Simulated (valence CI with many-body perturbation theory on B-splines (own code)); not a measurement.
# Lv⁴⁴⁺: what each term of the Hamiltonian does

Calculated by valence CI with perturbative core correlation (CI+MBPT): four valence electrons over a frozen Dirac-Fock core [Xe] 4f14, a basis of 9 s, 9 p, 10 d, 8 f, 5 g, 3 h, 1 i functions for each j, with the one-electron correlation potential Σ1, the two-electron term Σ2, the three-electron term Σ3, Breit, model QED; selected CI, second order for the rest (own B-spline code, finite nucleus).

No measured spectrum was set against this ion. As an estimate, large intervals hold to a few tenths of a per cent, small ones and those within an open d or f shell to about a per cent. The list stops below the first excitations out of the core. Only levels of the ground parity were solved; by the run's estimate the other parity begins above the list, which can be wrong where configurations are misplaced. The start configuration was taken from a lighter ion of the sequence.

Each rung adds one term. CI alone is the Dirac-Coulomb CI over the frozen core; QED comes last and gives the full result, which names the levels. Energies are above (5d3/2^4) J=0 on the same rung, in eV.

Levels are named by their leading jj configuration (3d3/2^4 stands for four electrons in 3d with j = 3/2), which in mixed levels can hold well under half, so a name can repeat and another be missing. Letters in brackets count levels of one name in rising energy.

| Level | CI alone | Σ1 | Σ2 | Σ3 | Breit | QED | Full |
| --- | --- | --- | --- | --- | --- | --- | --- |
| (5d3/2^3 5d5/2) J=1 | 46.64 | +0.327 | +0.158 | +0.035 | -0.636 | +0.098 | 46.62 |
| (5d3/2^3 5d5/2) J=4 | 51.56 | +0.330 | -0.109 | -0.015 | -0.718 | +0.098 | 51.15 |
| (5d3/2^3 5d5/2) J=2 | 52.53 | +0.332 | -0.039 | -0.019 | -0.674 | +0.099 | 52.22 |
| (5d3/2^3 5d5/2) J=3 | 53.64 | +0.332 | -0.146 | -0.035 | -0.681 | +0.098 | 53.21 |
| (5d3/2^2 5d5/2^2) J=2 [a] | 96.22 | +0.651 | +0.288 | +0.024 | -1.272 | +0.195 | 96.11 |
| (5d3/2^2 5d5/2^2) J=0 [a] | 96.38 | +0.653 | +0.419 | -0.005 | -1.255 | +0.196 | 96.39 |
| (5d3/2^2 5d5/2^2) J=4 [a] | 98.05 | +0.656 | +0.144 | +0.019 | -1.338 | +0.196 | 97.73 |
| (5d3/2^2 5d5/2^2) J=3 [a] | 98.44 | +0.656 | +0.142 | -0.012 | -1.307 | +0.196 | 98.11 |
| (5d3/2^2 5d5/2^2) J=5 | 100.25 | +0.657 | -0.040 | -0.017 | -1.377 | +0.196 | 99.67 |
| (5d3/2^2 5d5/2^2) J=6 | 101.76 | +0.659 | -0.154 | -0.002 | -1.434 | +0.196 | 101.03 |
| (5d3/2^2 5d5/2^2) J=1 | 101.51 | +0.657 | +0.184 | -0.038 | -1.288 | +0.197 | 101.23 |
| (5d3/2^2 5d5/2^2) J=3 [b] | 102.53 | +0.655 | +0.053 | -0.040 | -1.323 | +0.196 | 102.07 |
| (5d3/2^2 5d5/2^2) J=4 [b] | 103.39 | +0.658 | +0.002 | -0.088 | -1.365 | +0.196 | 102.80 |
| (5d3/2^2 5d5/2^2) J=2 [b] | 103.54 | +0.657 | +0.103 | -0.058 | -1.319 | +0.196 | 103.12 |
| (5d3/2^2 5d5/2^2) J=2 [c] | 107.64 | +0.656 | +0.269 | -0.090 | -1.281 | +0.196 | 107.39 |
| (5d3/2^2 5d5/2^2) J=4 [c] | 109.77 | +0.658 | -0.142 | -0.103 | -1.323 | +0.197 | 109.06 |
| (5d3/2^2 5d5/2^2) J=2 [d] | 114.18 | +0.661 | -0.044 | -0.175 | -1.282 | +0.197 | 113.54 |
| (5d3/2^2 5d5/2^2) J=0 [b] | 120.02 | +0.663 | +0.085 | -0.225 | -1.242 | +0.198 | 119.50 |

The middle columns are the shifts that each term adds.

(1) How does the ionisation energy move along the ladder, and which term matters most?

Results:

(1) CI alone 1745.6, + Σ1 1748.4, + Σ2 1750.5, + Σ3 1750.5, + Breit 1748.8, + QED 1749.0 eV. The largest step is Σ1, 2.8 eV.

Timing: the run behind this took 2.3 min on one thread of Arm Neoverse V1. The host was shared with other jobs, which can slow a run.
